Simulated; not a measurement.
Two members of one family (Series AlMe2X), computed with an electronic-structure code in the gas phase; def2 core potentials for I, no spin–orbit coupling. A negative affinity means that the extra electron isn't bound at that geometry and level; within about 0.2 eV of zero the sign isn't settled. Binding counts from free atoms in the multiplicity of their measured ground term, without zero-point energy. A dash marks a value that wasn't run or was left out as unsound. The structures are stationary points that may keep the symmetry of their start. Remarks come from the PBE and PBE0 runs and from stability tests at other levels; not every state was tested. A HOMO above zero means that the electron is unbound at that level and held by the basis, or that self-interaction error raises the level; the energy of removing that electron tells which. HOMO above LUMO (over both spins in singlets and doublets, within one spin in higher multiplets; at PBE or PBE0), or a gap under 0.15 eV within one spin, warns that the state may not be the lowest or that an electron is smeared out.

First: AlMe2I (singlet, charge 0, PBE-D4/def2-SVP geometry).

```xyz
10

Al   -0.0375   -0.4816    0.3606
C     1.0278   -0.6456   -1.2764
H     1.9089    0.0304   -1.2307
H     0.4354   -0.3314   -2.1632
H     1.3971   -1.6747   -1.4514
C    -0.9870    1.1429    0.9061
H    -1.8137    1.3595    0.1945
H    -0.3088    2.0230    0.8800
H    -1.4242    1.0689    1.9204
I    -0.1979   -2.4913    1.8601
```

```json
{"level": "PBE-D4/def2-SVP", "HOMO (eV)": "-6.07", "LUMO (eV)": "-1.72", "gap (eV)": "4.35", "vertical EA (eV)": "–", "binding per atom (eV)": "3.64"}
{"level": "PBE-D4/def2-TZVPD", "HOMO (eV)": "-6.21", "LUMO (eV)": "-1.78", "gap (eV)": "4.43", "vertical EA (eV)": "-0.17", "binding per atom (eV)": "3.62"}
{"level": "r2SCAN-D4/def2-TZVPD", "HOMO (eV)": "-6.48", "LUMO (eV)": "-1.47", "gap (eV)": "5.02", "vertical EA (eV)": "-0.30", "binding per atom (eV)": "3.61"}
{"level": "CAM-B3LYP-D4/def2-TZVP", "HOMO (eV)": "-8.56", "LUMO (eV)": "-0.07", "gap (eV)": "8.49", "vertical EA (eV)": "–", "binding per atom (eV)": "3.59"}
{"level": "LC-ωPBE/def2-TZVP", "HOMO (eV)": "-9.90", "LUMO (eV)": "0.99", "gap (eV)": "10.89", "vertical EA (eV)": "–", "binding per atom (eV)": "3.57"}
```

Remarks: HOMO above zero (-1 doublet), gap within one spin near zero at PBE or PBE0 (-1 doublet).

Second: AlMe2F (singlet, charge 0, PBE-D4/def2-SVP geometry).

```csv
atom,x (Å),y (Å),z (Å)
Al1,0.273,0.213,0.573
C2,-1.588,-0.388,0.634
H3,-1.664,-1.465,0.373
H4,-2.210,0.158,-0.108
H5,-2.049,-0.250,1.634
C6,1.403,0.239,-1.025
H7,1.014,0.971,-1.767
H8,1.406,-0.748,-1.533
H9,2.453,0.514,-0.799
F10,0.961,0.754,2.017
```

Task: What does the change do? Estimate second minus first.

Result: 
| level | Δ HOMO (eV) | Δ LUMO (eV) | Δ gap (eV) | Δ vertical EA (eV) | Δ binding per atom (eV) |
| --- | --- | --- | --- | --- | --- |
| PBE-D4/def2-SVP | -0.47 | 0.72 | 1.19 | – | 0.30 |
| PBE-D4/def2-TZVPD | -0.48 | 0.62 | 1.10 | -0.14 | 0.29 |
| r2SCAN-D4/def2-TZVPD | -0.46 | 0.70 | 1.16 | -0.16 | 0.29 |
| CAM-B3LYP-D4/def2-TZVP | -0.78 | 0.61 | 1.39 | – | 0.31 |
| LC-ωPBE/def2-TZVP | -0.81 | 0.72 | 1.53 | – | 0.31 |

Remarks: HOMO above zero (-1 doublet).

Cost: 18 timed runs behind this (inputs of 10 atoms) took 0.6 to 61 s of wall time each (median 3.4 s), on 2 to 4 threads of AMD EPYC 7R13 or Arm Neoverse V2. For example: PBE-D4/def2-SVP single point (2 runs), 0.6 to 1.1 s each; LC-wPBE/def2-TZVP single point (2 runs), 1.4 to 2.7 s each; CAM-B3LYP-D4/def2-TZVP single point (2 runs), 1.6 to 3.5 s each; PBE-D4/def2-TZVPD single point (4 runs), 1.8 to 29 s each; PBE-D4/def2-SVP relaxation (2 runs), 4.3 to 9 s each; r2SCAN-D4/def2-TZVPD single point (4 runs), 3.3 to 61 s each. Launch command of the longest: `dft run in.yaml --threads 2 --pin off --events-out ev --progress --plain --max-ram 32768MiB --backend cpu`. The times give a sense of scale, and aren't a controlled comparison. The hosts were shared with other jobs. The program was a development build.
